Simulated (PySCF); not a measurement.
# Atomic charges against the basis set

Compound: C3H7BO2.
Geometry (PBE0-D3(BJ)/def2-SVP, Å), atoms numbered from 1 in this order:
```xyz
13
C3H7BO2 angstrom
B      2.0581   -0.3937    1.2423
C      0.7316   -0.2412    0.4448
O     -0.4353   -0.7342    1.0334
C     -1.5029   -0.2620    0.2456
C     -0.8958    0.9246   -0.5389
O      0.4139    1.0284   -0.0384
H      2.1835   -1.3268    1.9940
H      2.9855    0.3256    0.9702
H      1.0150   -0.9127   -0.4359
H     -2.3280    0.0320    0.9116
H     -1.8710   -1.0481   -0.4395
H     -1.4159    1.8783   -0.3675
H     -0.8897    0.7206   -1.6266
```

PBE0 throughout (PySCF), one geometry, spherical d and f functions. Geometry: PBE0-D3(BJ)/def2-SVP, one conformer, isolated molecule. Atoms taken as equivalent share a column and are averaged. The first 7 of 8 kinds of atom are listed.

Mulliken charges (e):

```tsv
basis	functions	B1	C2	O3/O6	C4/C5	H7/H8	H9	H10/H12
STO-3G	37	+0.178	+0.029	-0.212	-0.062	-0.028	+0.062	+0.091
6-31G	68	+0.252	+0.145	-0.519	-0.107	-0.015	+0.152	+0.194
pcSseg-0	68	+0.273	+0.097	-0.673	-0.149	+0.032	+0.227	+0.255
6-31G*	98	+0.095	+0.260	-0.489	-0.108	+0.010	+0.127	+0.183
cc-pVDZ	119	+0.052	+0.272	-0.321	+0.074	-0.010	+0.023	+0.049
def2-SVP	119	+0.051	+0.331	-0.403	+0.126	-0.012	+0.026	+0.049
aug-cc-pVDZ	201	-1.199	+1.064	-0.651	+0.937	+0.602	-0.376	-0.336
6-311+G(2d,p)	204	-0.032	+0.132	-0.320	-0.077	+0.023	+0.132	+0.131
def2-TZVP	228	-0.055	+0.195	-0.270	-0.060	+0.037	+0.044	+0.111
cc-pVTZ	278	-0.066	+0.265	-0.269	-0.018	+0.038	+0.003	+0.082
IGLO-III	280	+0.184	+0.091	-0.292	-0.073	-0.029	+0.059	+0.126
pcSseg-2	314	+0.298	+0.229	-0.423	+0.156	-0.046	-0.021	+0.033
```

IAO charges (e):

```tsv
basis	functions	B1	C2	O3/O6	C4/C5	H7/H8	H9	H10/H12
STO-3G	37	+0.093	-0.026	-0.216	-0.151	+0.013	+0.117	+0.140
6-31G	68	+0.088	+0.083	-0.364	-0.114	+0.030	+0.122	+0.163
pcSseg-0	68	+0.083	+0.093	-0.363	-0.109	+0.029	+0.119	+0.161
6-31G*	98	+0.093	+0.131	-0.381	-0.077	+0.021	+0.108	+0.148
cc-pVDZ	119	+0.081	+0.133	-0.379	-0.077	+0.025	+0.108	+0.148
def2-SVP	119	+0.092	+0.132	-0.380	-0.073	+0.021	+0.107	+0.145
aug-cc-pVDZ	201	+0.084	+0.134	-0.393	-0.079	+0.027	+0.113	+0.153
6-311+G(2d,p)	204	+0.086	+0.132	-0.394	-0.080	+0.026	+0.114	+0.153
def2-TZVP	228	+0.085	+0.137	-0.393	-0.078	+0.026	+0.112	+0.152
cc-pVTZ	278	+0.083	+0.136	-0.391	-0.079	+0.026	+0.112	+0.152
IGLO-III	280	+0.085	+0.134	-0.394	-0.080	+0.027	+0.113	+0.153
pcSseg-2	314	+0.087	+0.136	-0.394	-0.079	+0.025	+0.112	+0.153
```

Hirshfeld charges (e):

```tsv
basis	functions	B1	C2	O3/O6	C4/C5	H7/H8	H9	H10/H12
STO-3G	37	+0.178	+0.085	-0.153	+0.044	-0.058	+0.010	+0.022
6-31G	68	+0.169	+0.052	-0.176	+0.009	-0.043	+0.029	+0.051
pcSseg-0	68	+0.169	+0.043	-0.158	+0.005	-0.048	+0.028	+0.047
6-31G*	98	+0.164	+0.048	-0.161	+0.009	-0.046	+0.029	+0.046
cc-pVDZ	119	+0.158	+0.035	-0.136	-0.002	-0.048	+0.028	+0.045
def2-SVP	119	+0.160	+0.036	-0.145	-0.001	-0.048	+0.031	+0.046
aug-cc-pVDZ	201	+0.161	+0.030	-0.151	-0.010	-0.044	+0.037	+0.051
6-311+G(2d,p)	204	+0.165	+0.030	-0.155	-0.005	-0.045	+0.038	+0.050
def2-TZVP	228	+0.160	+0.030	-0.149	-0.007	-0.045	+0.036	+0.050
cc-pVTZ	278	+0.158	+0.031	-0.145	-0.008	-0.046	+0.035	+0.049
IGLO-III	280	+0.160	+0.029	-0.150	-0.010	-0.044	+0.037	+0.051
pcSseg-2	314	+0.161	+0.029	-0.150	-0.010	-0.045	+0.037	+0.052
```

ESP-fitted charges (e):

| basis | functions | B1 | C2 | O3/O6 | C4/C5 | H7/H8 | H9 | H10/H12 |
| --- | --- | --- | --- | --- | --- | --- | --- | --- |
| STO-3G | 37 | +0.241 | +0.436 | -0.347 | +0.002 | -0.115 | +0.001 | +0.075 |
| 6-31G | 68 | +0.318 | +0.607 | -0.545 | +0.118 | -0.137 | -0.028 | +0.082 |
| pcSseg-0 | 68 | +0.372 | +0.650 | -0.584 | +0.132 | -0.159 | -0.034 | +0.082 |
| 6-31G* | 98 | +0.310 | +0.480 | -0.435 | +0.070 | -0.132 | -0.025 | +0.079 |
| cc-pVDZ | 119 | +0.285 | +0.493 | -0.430 | +0.094 | -0.126 | -0.033 | +0.066 |
| def2-SVP | 119 | +0.275 | +0.558 | -0.470 | +0.119 | -0.127 | -0.039 | +0.062 |
| aug-cc-pVDZ | 201 | +0.296 | +0.446 | -0.414 | +0.054 | -0.126 | -0.011 | +0.081 |
| 6-311+G(2d,p) | 204 | +0.298 | +0.466 | -0.429 | +0.058 | -0.127 | -0.013 | +0.082 |
| def2-TZVP | 228 | +0.292 | +0.479 | -0.425 | +0.065 | -0.128 | -0.022 | +0.078 |
| cc-pVTZ | 278 | +0.296 | +0.468 | -0.417 | +0.063 | -0.129 | -0.022 | +0.077 |
| IGLO-III | 280 | +0.295 | +0.453 | -0.418 | +0.057 | -0.126 | -0.013 | +0.081 |
| pcSseg-2 | 314 | +0.301 | +0.487 | -0.436 | +0.069 | -0.131 | -0.021 | +0.079 |

Some averages cover members that differ in this geometry, most widely: C4/C5, ESP-fitted in aug-cc-pVDZ +0.030 to +0.079; C4/C5, ESP-fitted in 6-311+G(2d,p) +0.034 to +0.082; C4/C5, ESP-fitted in IGLO-III +0.033 to +0.081; C4/C5, ESP-fitted in pcSseg-2 +0.046 to +0.092 e.

Q: Which scheme is steadiest as the basis changes?

A: Largest range over the bases for any column: Hirshfeld 0.06 e, IAO 0.18 e, ESP-fitted 0.24 e, Mulliken 1.50 e. Hirshfeld charges move least and Mulliken charges most, counted in e. Without the minimal STO-3G basis the ranges are Hirshfeld 0.04, IAO 0.05, ESP-fitted 0.20, Mulliken 1.50 e.

Q: How much do the charges still move between the two largest bases, IGLO-III and pcSseg-2?

A: At most, over all atoms: Mulliken 0.234 e, IAO 0.002 e, Hirshfeld 0.001 e, ESP-fitted 0.035 e.

Q: What do the same runs give for the total energy, the frontier levels and the dipole moment?

A: 
| basis | energy (Eh) | HOMO (eV) | LUMO (eV) | μ (D) |
| --- | --- | --- | --- | --- |
| STO-3G | -289.6746 | -4.18 | 1.29 | 1.43 |
| 6-31G | -293.3193 | -7.27 | -1.37 | 2.09 |
| pcSseg-0 | -292.7248 | -7.34 | -1.64 | 2.20 |
| 6-31G* | -293.4224 | -7.21 | -1.27 | 1.74 |
| cc-pVDZ | -293.4447 | -7.25 | -1.49 | 1.67 |
| def2-SVP | -293.2096 | -7.35 | -1.52 | 1.81 |
| aug-cc-pVDZ | -293.4681 | -7.48 | -1.66 | 1.70 |
| 6-311+G(2d,p) | -293.5163 | -7.51 | -1.66 | 1.75 |
| def2-TZVP | -293.5413 | -7.47 | -1.62 | 1.72 |
| cc-pVTZ | -293.5316 | -7.43 | -1.60 | 1.69 |
| IGLO-III | -293.5473 | -7.49 | -1.66 | 1.71 |
| pcSseg-2 | -293.5418 | -7.51 | -1.65 | 1.74 |

The dipole is fixed by the density alone, so its range of 0.77 D shows that the density itself changes with the basis, not only its division among atoms.

Cost: 12 timed runs behind this (inputs of 13 atoms) took 5.4 to 89 s of wall time each (median 29 s), on one thread of Arm Neoverse N1. Among them: PBE0/STO-3G NMR shielding, 5.4 s; PBE0/6-31G NMR shielding, 9.8 s; PBE0/def2-SVP NMR shielding, 17 s; PBE0/aug-cc-pVDZ NMR shielding, 40 s; PBE0/IGLO-III NMR shielding, 63 s; PBE0/pcSseg-2 NMR shielding, 89 s. This isn't a like-for-like benchmark. The hosts were shared with other jobs.
